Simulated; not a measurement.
# Molecular dynamics of ClF2H3Si

Input:

```yaml
crystal:
  periodic: [false, false, false]
  atoms:
    - { symbol: Si, position_ang: [-0.403372, -0.100718, -0.246512] }
    - { symbol: H, position_ang: [1.179004, -0.646908, 0.027334] }
    - { symbol: F, position_ang: [-0.4364, -1.421004, -1.251646] }
    - { symbol: F, position_ang: [-1.345226, -0.585564, 0.990369] }
    - { symbol: H, position_ang: [-0.839012, 0.965497, -1.174189] }
    - { symbol: H, position_ang: [1.221277, 0.167571, 0.520083] }
    - { symbol: Cl, position_ang: [0.623828, 1.621123, 1.13446] }
basis:
  gaussian: { orbitals: def2-SVPD }
hamiltonian:
  xc: pbe
md:
  timestep: 0.5
  n_steps: 200
  ensemble: nve
  temperature: 100.0
  initial_velocities: maxwell_boltzmann
  seed: 5378
```

Command:

```bash
$ dft run input.yaml --threads 2 --pin off --max-ram 3072MiB --backend cpu --events-out ev --progress --plain --runs-dir out
```

It starts at the highest image of a converged band, a first-order saddle point between two minima.

Output, in part (one step line in 3, the closing report, with atoms numbered from 0):

```
md step     0: t =     0.00 fs  T =   100.0 K  F+E_penalty+E_count = -25860.26740336 eV  E_kin = 0.064630 eV  conserved = -25860.20277336 eV  (28 SCF iters)
md step     3: t =     1.50 fs  T =    86.7 K  F+E_penalty+E_count = -25860.25876030 eV  E_kin = 0.056058 eV  conserved = -25860.20270280 eV  (29 SCF iters)
md step     6: t =     3.00 fs  T =    62.8 K  F+E_penalty+E_count = -25860.24313166 eV  E_kin = 0.040570 eV  conserved = -25860.20256167 eV  (29 SCF iters)
md step     9: t =     4.50 fs  T =    54.8 K  F+E_penalty+E_count = -25860.23801546 eV  E_kin = 0.035444 eV  conserved = -25860.20257134 eV  (29 SCF iters)
md step    12: t =     6.00 fs  T =    61.7 K  F+E_penalty+E_count = -25860.24257717 eV  E_kin = 0.039888 eV  conserved = -25860.20268920 eV  (30 SCF iters)
md step    15: t =     7.50 fs  T =    61.3 K  F+E_penalty+E_count = -25860.24229850 eV  E_kin = 0.039589 eV  conserved = -25860.20270992 eV  (30 SCF iters)
md step    18: t =     9.00 fs  T =    48.6 K  F+E_penalty+E_count = -25860.23403870 eV  E_kin = 0.031426 eV  conserved = -25860.20261251 eV  (30 SCF iters)
md step    21: t =    10.50 fs  T =    43.1 K  F+E_penalty+E_count = -25860.23039794 eV  E_kin = 0.027883 eV  conserved = -25860.20251493 eV  (30 SCF iters)
md step    24: t =    12.00 fs  T =    64.3 K  F+E_penalty+E_count = -25860.24410656 eV  E_kin = 0.041568 eV  conserved = -25860.20253814 eV  (29 SCF iters)
md step    27: t =    13.50 fs  T =   107.2 K  F+E_penalty+E_count = -25860.27194677 eV  E_kin = 0.069275 eV  conserved = -25860.20267183 eV  (29 SCF iters)
md step    30: t =    15.00 fs  T =   146.2 K  F+E_penalty+E_count = -25860.29724237 eV  E_kin = 0.094517 eV  conserved = -25860.20272533 eV  (29 SCF iters)
md step    33: t =    16.50 fs  T =   172.8 K  F+E_penalty+E_count = -25860.31427054 eV  E_kin = 0.111681 eV  conserved = -25860.20258971 eV  (29 SCF iters)
md step    36: t =    18.00 fs  T =   213.3 K  F+E_penalty+E_count = -25860.34032215 eV  E_kin = 0.137840 eV  conserved = -25860.20248198 eV  (29 SCF iters)
md step    39: t =    19.50 fs  T =   287.4 K  F+E_penalty+E_count = -25860.38835157 eV  E_kin = 0.185729 eV  conserved = -25860.20262228 eV  (28 SCF iters)
md step    42: t =    21.00 fs  T =   371.5 K  F+E_penalty+E_count = -25860.44280570 eV  E_kin = 0.240071 eV  conserved = -25860.20273462 eV  (28 SCF iters)
md step    45: t =    22.50 fs  T =   447.0 K  F+E_penalty+E_count = -25860.49151116 eV  E_kin = 0.288872 eV  conserved = -25860.20263878 eV  (29 SCF iters)
md step    48: t =    24.00 fs  T =   527.2 K  F+E_penalty+E_count = -25860.54341997 eV  E_kin = 0.340746 eV  conserved = -25860.20267392 eV  (29 SCF iters)
md step    51: t =    25.50 fs  T =   611.2 K  F+E_penalty+E_count = -25860.59762138 eV  E_kin = 0.395000 eV  conserved = -25860.20262136 eV  (29 SCF iters)
md step    54: t =    27.00 fs  T =   708.4 K  F+E_penalty+E_count = -25860.66043258 eV  E_kin = 0.457846 eV  conserved = -25860.20258691 eV  (29 SCF iters)
md step    57: t =    28.50 fs  T =   820.8 K  F+E_penalty+E_count = -25860.73332560 eV  E_kin = 0.530513 eV  conserved = -25860.20281223 eV  (29 SCF iters)
md step    60: t =    30.00 fs  T =   910.9 K  F+E_penalty+E_count = -25860.79151203 eV  E_kin = 0.588739 eV  conserved = -25860.20277336 eV  (29 SCF iters)
md step    63: t =    31.50 fs  T =   985.7 K  F+E_penalty+E_count = -25860.83963809 eV  E_kin = 0.637043 eV  conserved = -25860.20259558 eV  (29 SCF iters)
md step    66: t =    33.00 fs  T =  1074.1 K  F+E_penalty+E_count = -25860.89687801 eV  E_kin = 0.694208 eV  conserved = -25860.20266959 eV  (29 SCF iters)
md step    69: t =    34.50 fs  T =  1170.7 K  F+E_penalty+E_count = -25860.95920481 eV  E_kin = 0.756616 eV  conserved = -25860.20258865 eV  (29 SCF iters)
md step    72: t =    36.00 fs  T =  1282.8 K  F+E_penalty+E_count = -25861.03184694 eV  E_kin = 0.829105 eV  conserved = -25860.20274173 eV  (29 SCF iters)
md step    75: t =    37.50 fs  T =  1383.4 K  F+E_penalty+E_count = -25861.09690265 eV  E_kin = 0.894100 eV  conserved = -25860.20280283 eV  (29 SCF iters)
md step    78: t =    39.00 fs  T =  1465.6 K  F+E_penalty+E_count = -25861.14973082 eV  E_kin = 0.947187 eV  conserved = -25860.20254363 eV  (29 SCF iters)
md step    81: t =    40.50 fs  T =  1566.8 K  F+E_penalty+E_count = -25861.21536913 eV  E_kin = 1.012655 eV  conserved = -25860.20271439 eV  (29 SCF iters)
md step    84: t =    42.00 fs  T =  1669.2 K  F+E_penalty+E_count = -25861.28148024 eV  E_kin = 1.078809 eV  conserved = -25860.20267129 eV  (29 SCF iters)
md step    87: t =    43.50 fs  T =  1774.4 K  F+E_penalty+E_count = -25861.34953487 eV  E_kin = 1.146794 eV  conserved = -25860.20274136 eV  (29 SCF iters)
md step    90: t =    45.00 fs  T =  1867.6 K  F+E_penalty+E_count = -25861.40996854 eV  E_kin = 1.207055 eV  conserved = -25860.20291372 eV  (29 SCF iters)
md step    93: t =    46.50 fs  T =  1926.0 K  F+E_penalty+E_count = -25861.44736939 eV  E_kin = 1.244761 eV  conserved = -25860.20260880 eV  (28 SCF iters)
md step    96: t =    48.00 fs  T =  1993.7 K  F+E_penalty+E_count = -25861.49123283 eV  E_kin = 1.288535 eV  conserved = -25860.20269802 eV  (30 SCF iters)
md step    99: t =    49.50 fs  T =  2065.0 K  F+E_penalty+E_count = -25861.53735285 eV  E_kin = 1.334603 eV  conserved = -25860.20275003 eV  (28 SCF iters)
md step   102: t =    51.00 fs  T =  2129.6 K  F+E_penalty+E_count = -25861.57907179 eV  E_kin = 1.376355 eV  conserved = -25860.20271630 eV  (30 SCF iters)
md step   105: t =    52.50 fs  T =  2189.3 K  F+E_penalty+E_count = -25861.61777639 eV  E_kin = 1.414939 eV  conserved = -25860.20283787 eV  (28 SCF iters)
md step   108: t =    54.00 fs  T =  2229.8 K  F+E_penalty+E_count = -25861.64370438 eV  E_kin = 1.441130 eV  conserved = -25860.20257464 eV  (29 SCF iters)
md step   111: t =    55.50 fs  T =  2290.4 K  F+E_penalty+E_count = -25861.68291095 eV  E_kin = 1.480290 eV  conserved = -25860.20262118 eV  (28 SCF iters)
md step   114: t =    57.00 fs  T =  2367.7 K  F+E_penalty+E_count = -25861.73302450 eV  E_kin = 1.530271 eV  conserved = -25860.20275307 eV  (28 SCF iters)
md step   117: t =    58.50 fs  T =  2440.0 K  F+E_penalty+E_count = -25861.77964944 eV  E_kin = 1.576950 eV  conserved = -25860.20269927 eV  (29 SCF iters)
md step   120: t =    60.00 fs  T =  2509.9 K  F+E_penalty+E_count = -25861.82498281 eV  E_kin = 1.622118 eV  conserved = -25860.20286461 eV  (28 SCF iters)
md step   123: t =    61.50 fs  T =  2555.0 K  F+E_penalty+E_count = -25861.85397195 eV  E_kin = 1.651307 eV  conserved = -25860.20266468 eV  (28 SCF iters)
md step   126: t =    63.00 fs  T =  2606.0 K  F+E_penalty+E_count = -25861.88688148 eV  E_kin = 1.684242 eV  conserved = -25860.20263985 eV  (28 SCF iters)
md step   129: t =    64.50 fs  T =  2665.0 K  F+E_penalty+E_count = -25861.92533955 eV  E_kin = 1.722421 eV  conserved = -25860.20291873 eV  (28 SCF iters)
md step   132: t =    66.00 fs  T =  2689.2 K  F+E_penalty+E_count = -25861.94084966 eV  E_kin = 1.738037 eV  conserved = -25860.20281270 eV  (28 SCF iters)
md step   135: t =    67.50 fs  T =  2688.8 K  F+E_penalty+E_count = -25861.94065323 eV  E_kin = 1.737775 eV  conserved = -25860.20287823 eV  (29 SCF iters)
md step   138: t =    69.00 fs  T =  2656.8 K  F+E_penalty+E_count = -25861.91989733 eV  E_kin = 1.717106 eV  conserved = -25860.20279180 eV  (29 SCF iters)
md step   141: t =    70.50 fs  T =  2609.7 K  F+E_penalty+E_count = -25861.88932599 eV  E_kin = 1.686657 eV  conserved = -25860.20266944 eV  (29 SCF iters)
md step   144: t =    72.00 fs  T =  2562.5 K  F+E_penalty+E_count = -25861.85907239 eV  E_kin = 1.656144 eV  conserved = -25860.20292792 eV  (29 SCF iters)
md step   147: t =    73.50 fs  T =  2480.1 K  F+E_penalty+E_count = -25861.80566045 eV  E_kin = 1.602858 eV  conserved = -25860.20280287 eV  (30 SCF iters)
md step   150: t =    75.00 fs  T =  2379.2 K  F+E_penalty+E_count = -25861.74044270 eV  E_kin = 1.537660 eV  conserved = -25860.20278240 eV  (30 SCF iters)
md step   153: t =    76.50 fs  T =  2268.3 K  F+E_penalty+E_count = -25861.66875210 eV  E_kin = 1.466026 eV  conserved = -25860.20272622 eV  (29 SCF iters)
md step   156: t =    78.00 fs  T =  2162.4 K  F+E_penalty+E_count = -25861.60009639 eV  E_kin = 1.397552 eV  conserved = -25860.20254487 eV  (31 SCF iters)
md step   159: t =    79.50 fs  T =  2083.1 K  F+E_penalty+E_count = -25861.54918102 eV  E_kin = 1.346337 eV  conserved = -25860.20284367 eV  (31 SCF iters)
md step   162: t =    81.00 fs  T =  1989.5 K  F+E_penalty+E_count = -25861.48852585 eV  E_kin = 1.285797 eV  conserved = -25860.20272922 eV  (29 SCF iters)
md step   165: t =    82.50 fs  T =  1896.5 K  F+E_penalty+E_count = -25861.42832866 eV  E_kin = 1.225701 eV  conserved = -25860.20262792 eV  (29 SCF iters)
md step   168: t =    84.00 fs  T =  1823.0 K  F+E_penalty+E_count = -25861.38091720 eV  E_kin = 1.178209 eV  conserved = -25860.20270866 eV  (29 SCF iters)
md step   171: t =    85.50 fs  T =  1761.6 K  F+E_penalty+E_count = -25861.34104607 eV  E_kin = 1.138509 eV  conserved = -25860.20253720 eV  (29 SCF iters)
md step   174: t =    87.00 fs  T =  1729.3 K  F+E_penalty+E_count = -25861.32047458 eV  E_kin = 1.117669 eV  conserved = -25860.20280519 eV  (30 SCF iters)
md step   177: t =    88.50 fs  T =  1686.7 K  F+E_penalty+E_count = -25861.29293657 eV  E_kin = 1.090115 eV  conserved = -25860.20282113 eV  (30 SCF iters)
md step   180: t =    90.00 fs  T =  1629.2 K  F+E_penalty+E_count = -25861.25561157 eV  E_kin = 1.052945 eV  conserved = -25860.20266680 eV  (30 SCF iters)
md step   183: t =    91.50 fs  T =  1583.1 K  F+E_penalty+E_count = -25861.22587682 eV  E_kin = 1.023137 eV  conserved = -25860.20274004 eV  (30 SCF iters)
md step   186: t =    93.00 fs  T =  1542.7 K  F+E_penalty+E_count = -25861.19962619 eV  E_kin = 0.997022 eV  conserved = -25860.20260383 eV  (29 SCF iters)
md step   189: t =    94.50 fs  T =  1521.4 K  F+E_penalty+E_count = -25861.18609894 eV  E_kin = 0.983300 eV  conserved = -25860.20279911 eV  (30 SCF iters)
md step   192: t =    96.00 fs  T =  1489.5 K  F+E_penalty+E_count = -25861.16550435 eV  E_kin = 0.962690 eV  conserved = -25860.20281433 eV  (29 SCF iters)
md step   195: t =    97.50 fs  T =  1446.3 K  F+E_penalty+E_count = -25861.13731810 eV  E_kin = 0.934759 eV  conserved = -25860.20255895 eV  (29 SCF iters)
md step   198: t =    99.00 fs  T =  1434.0 K  F+E_penalty+E_count = -25861.12944019 eV  E_kin = 0.926771 eV  conserved = -25860.20266904 eV  (29 SCF iters)
md step   200: t =   100.00 fs  T =  1436.9 K  F+E_penalty+E_count = -25861.13130869 eV  E_kin = 0.928650 eV  conserved = -25860.20265885 eV  (28 SCF iters)
Total energy: -25861.13136293 eV, -950.3790482834 hartree
Atom 0 at    -0.866813     0.100010    -0.020256 Å, force    -0.781953     1.186315    -0.084282 eV/Å
Atom 1 at     4.528568    -3.763976    -0.147124 Å, force    -0.113839     0.149611     0.135300 eV/Å
Atom 2 at     0.338930    -0.559639    -0.850032 Å, force    -0.139474    -2.830920    -1.743645 eV/Å
Atom 3 at    -1.839468    -0.631668     1.096018 Å, force     0.866409    -0.042467    -0.312745 eV/Å
Atom 4 at    -1.892588     0.598044    -1.027387 Å, force     0.512734     0.012767     0.492214 eV/Å
Atom 5 at     4.899320    -4.252427    -0.597763 Å, force     0.112713    -0.148569    -0.135582 eV/Å
Atom 6 at     0.670477     1.249942     0.715929 Å, force    -0.456590     1.673263     1.648740 eV/Å
Dipole moment:    -0.248382     0.036627    -0.145969 e Å
```

All steps were run. The conserved energy stayed within 0.042 meV per atom of its start (net change 0.016 meV per atom), so the integration is sound. The kinetic energy rose, since the run started high on the potential surface and went downhill. It ends in pieces (ClF2HSi + H2), so much of that is their flight and rotation, not heat. A run of 0.1 ps of so small a system gives no equilibrium averages. The orbitals stay closed-shell, which can raise the energy where a bond breaks towards radicals; this wasn't checked here.

Between its relaxed ends the band would form Si1–Cl7, H2–H6 and break Si1–H2, H6–Cl7. These pairs go: Si1–Cl7 2.43 → 2.06 Å, H2–H6 0.95 → 0.76 Å, Si1–H2 1.70 → 6.64 Å, H6–Cl7 1.69 → 7.06 Å. In the last frame they stand as after the step (other bonds may differ from the relaxed reactants and products). It ends as ClF2HSi + H2. Pairs count as bonded within 1.25 times the sum of covalent radii (0.12 Å more for H–H).

Last frame:

```xyz
7
Properties=species:S:1:pos:R:3
Si -0.867 0.100 -0.020
H 4.529 -3.764 -0.147
F 0.339 -0.560 -0.850
F -1.839 -0.632 1.096
H -1.893 0.598 -1.027
H 4.899 -4.252 -0.598
Cl 0.670 1.250 0.716
```

The run took 5.2 min on 2 threads of Intel(R) Xeon(R) Platinum 8488C (Sapphire Rapids) (shared host), peak memory 0.17 GiB.
